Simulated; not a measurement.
Valence configurations of At II. Method: Dirac Kohn-Sham, PBE, spin-unpolarised, spherical densities, point nucleus; open shells fill j = l - 1/2 first; computed with a radial shooting solver on a logarithmic mesh with Libxc functionals. Energies are relative to [Hg] 6p4; eigenvalues in eV.

valence                     E (eV)  e(4f5/2)  e(4f7/2)  e(5d3/2)  e(5d5/2)  e(6p1/2)
[Hg] 6p4                     0.000   -205.71   -199.22   -50.152   -46.236   -16.615
[Xe] 4f14 5d10 6s1 6p5      14.246   -207.72   -201.23   -51.992   -48.052   -17.571
[Xe] 4f13 5d10 6s2 6p5      196.11   -227.79   -221.13   -57.601   -53.330   -18.493
[Xe] 4f14 5d8 6s2 6p6       73.142   -219.62   -213.11   -60.266   -56.055   -19.978
[Xe] 4f13 5d9 6s2 6p6       236.59   -234.88   -228.21   -62.742   -58.323   -20.167
[Xe] 4f12 5d10 6s2 6p6      413.02   -250.44   -243.60   -65.212   -60.585   -20.346
[Xe] 4f13 5d10 6s1.5 6p5.5  203.79   -228.78   -222.11   -58.497   -54.215   -18.954
[Xe] 4f14 5d9 6s2 6p5       34.758   -212.65   -206.15   -55.250   -51.187   -18.327
[Xe] 4f14 5d10 6p6          28.844   -209.68   -203.18   -53.762   -49.796   -18.476
[Xe] 4f13.5 5d10 6s2 6p4.5  95.494   -216.68   -210.10   -53.856   -49.763   -17.557

NIST lists [Hg] 6p4 as the ground configuration; this level of theory agrees among the configurations tried. The energies are those of spherical spin-averaged densities, not of single terms.

Cost: 10 timed runs behind this took 0.11 to 0.12 s of wall time each (median 0.12 s), on one thread (processor not recorded).
